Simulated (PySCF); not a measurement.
The aim was a calculation of HLiO, triplet, at a GFN2-xTB geometry (such geometries of metal compounds can be far from the true shape) (a higher spin typed on purpose: for a closed-shell molecule this is an excited state) with M062X/def2-SVP (PySCF).

Input for PySCF:
```python
from pyscf import gto, scf, dft

mol = gto.M(
    atom='''
Li   -1.03425496   -0.89063491   -0.88776834
O     0.27603776    0.23786229    0.23944203
H     0.89446277    0.76900642    0.74776881
''',
    basis='def2-svp',
    spin=4,
    verbose=4,
)

mf = dft.UKS(mol)
mf.xc = 'm062x'
mf.kernel()
mf.analyze()
```

It wrote (shortened):

```
PySCF version 2.14.0

[INPUT] verbose = 4
[INPUT] num. atoms = 3
[INPUT] num. electrons = 12
[INPUT] charge = 0
[INPUT] spin (= nelec alpha-beta = 2S) = 4
[INPUT] symmetry False subgroup None
[INPUT] Mole.unit = angstrom
[INPUT] Symbol           X                Y                Z      unit          X                Y                Z       unit  Magmom
[...]
nuclear repulsion = 11.0839890910513
number of shells = 14
number of NR pGTOs = 47
number of NR cGTOs = 28
basis = def2-svp
ecp = {}

******** <class 'pyscf.dft.uks.UKS'> ********
method = UKS
initial guess = minao
damping factor = 0
level_shift factor = 0
DIIS = <class 'pyscf.scf.diis.CDIIS'>
diis_start_cycle = 1
diis_space = 8
diis_damp = 0
SCF conv_tol = 1e-09
SCF conv_tol_grad = None
SCF max_cycles = 50
direct_scf = True
direct_scf_tol = 1e-13
number electrons alpha = 8  beta = 4
XC library pyscf.dft.libxc version 7.1.2
    S. Lehtola, C. Steigemann, M. J. T. Oliveira, and M. A. L. Marques,  SoftwareX 7, 1–5 (2018)
XC functionals = m062x
    Y. Zhao and D. G. Truhlar,  Theor. Chem. Acc. 120, 215 (2008)
    Y. Zhao and D. G. Truhlar,  Theor. Chem. Acc. 120, 215 (2008)
radial grids:
    Treutler-Ahlrichs [JCP 102, 346 (1995); DOI:10.1063/1.469408] (M4) radial grids

becke partition: Becke, JCP 88, 2547 (1988); DOI:10.1063/1.454033
pruning grids: <function nwchem_prune>
grids dens level: 3
symmetrized grids: False
atomic radii adjust function: <function treutler_atomic_radii_adjust>
small_rho_cutoff = 0
Set gradient conv threshold to 3.16228e-05
tot grids = 37616
init E= -82.9808110087288

cycle= 1 E= -82.6020828711632  delta_E= 0.379  |g|= 0.403  |ddm|= 1.45

cycle= 2 E= -82.705012515458  delta_E= -0.103  |g|= 0.347  |ddm|= 2.27

cycle= 3 E= -82.7718087333359  delta_E= -0.0668  |g|= 0.0774  |ddm|= 0.635

cycle= 4 E= -82.7798942409443  delta_E= -0.00809  |g|= 0.0174  |ddm|= 0.482

cycle= 5 E= -82.7801531976732  delta_E= -0.000259  |g|= 0.00746  |ddm|= 0.0749

cycle= 6 E= -82.7801996382894  delta_E= -4.64e-05  |g|= 0.00239  |ddm|= 0.0378

cycle= 7 E= -82.7802043515496  delta_E= -4.71e-06  |g|= 0.000279  |ddm|= 0.0119

cycle= 8 E= -82.7802045672231  delta_E= -2.16e-07  |g|= 6.21e-05  |ddm|= 0.00345

cycle= 9 E= -82.7802046006818  delta_E= -3.35e-08  |g|= 2.27e-05  |ddm|= 0.00131

cycle= 10 E= -82.7802046078276  delta_E= -7.15e-09  |g|= 6.89e-06  |ddm|= 0.000627

cycle= 11 E= -82.7802046084347  delta_E= -6.07e-10  |g|= 1.78e-06  |ddm|= 0.000178

Extra cycle  E= -82.7802046084505  delta_E= -1.58e-11  |g|= 1.05e-06  |ddm|= 2.35e-05
converged SCF energy = -82.7802046084505  <S^2> = 6.003703  2S+1 = 5.001481
**** SCF Summaries ****
Total Energy =                         -82.780204608450546
Nuclear Repulsion Energy =              11.083989091051308
One-electron Energy =                 -133.157353413132398
Two-electron Energy =                   39.293159713630544
Two-electron Coulomb Energy =           49.891054216741367
DFT Exchange-Correlation Energy =      -10.597894503110821
**** MO energy ****
                             alpha | beta                alpha | beta
[...]
To work with the spin densities directly, `use mulliken_meta_spin()` only printing them here.

 ** Mulliken spin pop alpha/beta on meta-lowdin orthogonal AOs **
 ** Mulliken Spin Density (per AO)  **
spin_pop of  0 Li 1s        0.00033
spin_pop of  0 Li 2s        0.96664
spin_pop of  0 Li 3s        0.01521
spin_pop of  0 Li 2px       0.02951
spin_pop of  0 Li 2py       0.02189
spin_pop of  0 Li 2pz       0.02157
spin_pop of  0 Li 3px       0.00232
spin_pop of  0 Li 3py       0.00173
spin_pop of  0 Li 3pz       0.00174
spin_pop of  1 O 1s       -0.00000
spin_pop of  1 O 2s        0.09527
spin_pop of  1 O 3s        0.00256
spin_pop of  1 O 2px       0.62133
spin_pop of  1 O 2py       0.71952
spin_pop of  1 O 2pz       0.74021
spin_pop of  1 O 3px       0.00643
spin_pop of  1 O 3py       0.00599
spin_pop of  1 O 3pz       0.00590
spin_pop of  1 O 3dxy      0.00030
spin_pop of  1 O 3dyz      0.00021
spin_pop of  1 O 3dz^2     0.00009
spin_pop of  1 O 3dxz      0.00028
spin_pop of  1 O 3dx2-y2    0.00010
spin_pop of  2 H 1s        0.55892
spin_pop of  2 H 2s        0.18222
spin_pop of  2 H 2px      -0.00013
spin_pop of  2 H 2py      -0.00007
spin_pop of  2 H 2pz      -0.00006
 ** Mulliken Spin Density (per atom)  **
spin density of  0 Li =      1.06094
spin density of  1 O =      2.19818
spin density of  2 H =      0.74088
 ** Mulliken pop alpha/beta on meta-lowdin orthogonal AOs **
 ** Mulliken pop       alpha | beta **
[...]
In total             8.00000 | 4.00000
 ** Mulliken atomic charges   ( Nelec_alpha | Nelec_beta ) **
charge of  0Li =     -0.10625  (     2.08359      1.02266 )
charge of  1O =      0.35971  (     4.91924      2.72105 )
charge of  2H =     -0.25346  (     0.99717      0.25629 )
Dipole moment(X, Y, Z, Debye):  0.43637,  0.38018,  0.43214
```

Find the mistake and give the fix.

The spin was typed as 4, another state of the same parity. The run ends without an error, but with the wrong result: -82.78020 Eh against -83.11676 Eh for the correct input (211.2 kcal/mol). Signs: electrons (alpha, beta) 8, 4 in place of 7, 5; <S^2> 6.00 in place of 2.00. Mend: spin=2.
```diff
     basis='def2-svp',
-    spin=4,
+    spin=2,
 )
```
